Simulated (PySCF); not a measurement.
In(H)3(OMe2) (C₂H₉InO), SMILES COC.[InH3] (of its parts, which are bonded in the computed structure), neutral, multiplicity 1.

Coordinates come from a B3LYP-D3(BJ)/def2-SVP optimisation. The structure was generated by enumeration; whether it is a known compound was not checked. The def2 effective core potentials stand for the cores of In; spin–orbit coupling is left out.

Calculation: PySCF with CAM-B3LYP/def2-TZVP.

Computed frontier levels, gap, dipole moment and polarisability:
```
Property                                                                                                        Value
---------------------------------------------------------------------------------------------  ----------------------
highest occupied level                                                                                       -8.75 eV
lowest empty level                                                                                            0.38 eV
orbital gap                                                                                                   9.14 eV
dipole moment                                                                                                  3.85 D
quadrupole, principal values (traceless, Buckingham form, about the centre of nuclear charge)  -8.00, -1.98, 9.98 D·Å
mean static polarisability                                                                      70.4 bohr³ (10.43 Å³)
polarisability, principal values                                                               66.8, 71.2, 73.1 bohr³
```
